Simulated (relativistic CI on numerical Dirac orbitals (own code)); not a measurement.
## Pa4+ (5f) in a crystal field

Calculated by Dirac-Coulomb-Breit CI, KLI orbitals optimised for each configuration, QED by a radiative potential, valence Slater integrals scaled by 0.85, one configuration in a parametric crystal field (own radial code).

Field parameters in Wybourne normalisation; cubic f-shell fields have B⁴₄ = √(5/14) B⁴₀ and B⁶₄ = −√(7/2) B⁶₀. The field is a parameter set, without covalency.

S is read from ⟨S²⟩ = S(S + 1).

Powder χT (cm³ K mol⁻¹) by Van Vleck's formula, with temperature-independent terms:

| Field | 2 K | 5 K | 10 K | 20 K | 50 K | 100 K | 200 K | 300 K |
| --- | --- | --- | --- | --- | --- | --- | --- | --- |
| C2v, B20 = 30, B22 = 750, B40 = -260, B42 = -530, B44 = -210, B60 = -2740, B62 = -610, B64 = 1800, B66 = -150 cm⁻¹ | 0.476 | 0.479 | 0.485 | 0.497 | 0.532 | 0.59 | 0.674 | 0.72 |
| C2v, B20 = -1720, B22 = 330, B40 = -780, B42 = 1790, B44 = 2560, B60 = -1750, B62 = 670, B64 = 190, B66 = 1000 cm⁻¹ | 0.282 | 0.284 | 0.288 | 0.296 | 0.319 | 0.358 | 0.434 | 0.502 |
| D3d, B20 = 3060, B40 = -3090, B43 = -1260, B60 = 1980, B63 = 360, B66 = 410 cm⁻¹ | 0.512 | 0.512 | 0.514 | 0.516 | 0.523 | 0.536 | 0.56 | 0.585 |
| Oh, B40 = 5510, B60 = 2880 cm⁻¹ | 0.215 | 0.217 | 0.22 | 0.225 | 0.242 | 0.27 | 0.325 | 0.381 |
| Oh, B40 = 9140, B60 = 1500 cm⁻¹ | 0.137 | 0.138 | 0.14 | 0.144 | 0.156 | 0.176 | 0.215 | 0.255 |
| Oh, B40 = 2060, B60 = 1530 cm⁻¹ | 0.214 | 0.218 | 0.226 | 0.24 | 0.283 | 0.356 | 0.494 | 0.597 |

(1) For Oh, B40 = 5510, B60 = 2880 cm⁻¹: what effective moment follows at 300 K?

## Answers

(1) μ_eff = √(8χT) = 1.75 μB. The LS value g√(J(J + 1)) of the free ion's ²F°5/2 level is 2.54 μB.
